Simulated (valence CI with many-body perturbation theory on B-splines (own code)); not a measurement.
Results of a calculation; reference values are marked as such.
## No96+: input, log and results

The program does CI of the valence electrons with many-body perturbation theory for a frozen closed Dirac-Fock core.

Command, and the settings that its task file holds:

```sh
python run_cv.py task.json out
```

```
atom No  Z=102  mass_number=259  rms_radius_fm=5.8989
core [He]
valence 2s2 3p2
avg = 1
basis = S
breit = 1
cap = 10000
capref = 1200
cscale = 1
de = 0.0
dress = 0
eps = 2e-08
extrap = 1
h = 0.27
hh = 1
l2 = 3
lcore = 6
maxit = 60
n2 = 5
natural = 1
nlev = 20
nno = [3, 3, 3, 2, 1]
nroot = 26
nsp = [3, 3, 2, 1, 0]
pt2 = 1
qed = 1
rpa = 1
s1 = 1
s2 = 1
s3 = 1
screen = 1
tol = 2e-05
whole = 1
```

What became of the run, and why?

It gave no result: the start configuration must fill the lowest shells above the core. The program said: "3p is not the lowest shell of its kind above the core".

The run behind this lasted 0.1 s of wall time on one thread of Intel Xeon Platinum 8375C (Ice Lake). The host was shared with other jobs, which can slow a run.
